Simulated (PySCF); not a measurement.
Geometry (Å), X unknown:
| atom | x | y | z |
| --- | --- | --- | --- |
| X1 | 0.00 | 0.00 | 0.00 |
| C2 | -0.01 | 0.00 | 2.07 |
| O3 | -0.02 | -0.01 | 3.21 |
| C4 | 0.01 | 0.00 | -2.07 |
| O5 | 0.02 | 0.01 | -3.21 |
| C6 | 2.07 | 0.01 | 0.00 |
| O7 | 3.21 | 0.01 | 0.01 |
| C8 | -2.07 | -0.01 | -0.01 |
| O9 | -3.21 | -0.01 | -0.01 |
| C10 | -0.01 | 2.07 | 0.00 |
| O11 | -0.02 | 3.21 | 0.00 |
| C12 | 0.01 | -2.07 | 0.00 |
| O13 | 0.02 | -3.21 | 0.00 |

Total charge 0, multiplicity 1, PBE0-D3(BJ)/def2-SVP geometry.

GIAO shieldings of the other atoms, PBE, dyall-v2z on X and pcJ-1 elsewhere, two-component X2C with screened spin–orbit coupling, gas phase (PySCF).

```csv
atoms,spin-free (ppm),with spin–orbit (ppm)
O3/O5/O7/O9/O11/O13,-75.7,-74.6
C2/C4/C6/C8/C10/C12,-21.7,-11.2
```

The difference holds spin–orbit coupling.

What is X, and roughly what is its own shielding with spin–orbit coupling?

Answers

X is tungsten (W); σ = 8268 ppm at X1. The compound is W(CO)6, C6O6W.

Of two timed runs behind this (PBE/pcJ-1 W:dyall-v2z NMR shielding; inputs of 13 atoms), the shorter took 53 s of wall time and the longer 1.9 min, on 2 threads of AMD EPYC 9R45. The hosts were shared, so the times are rough.
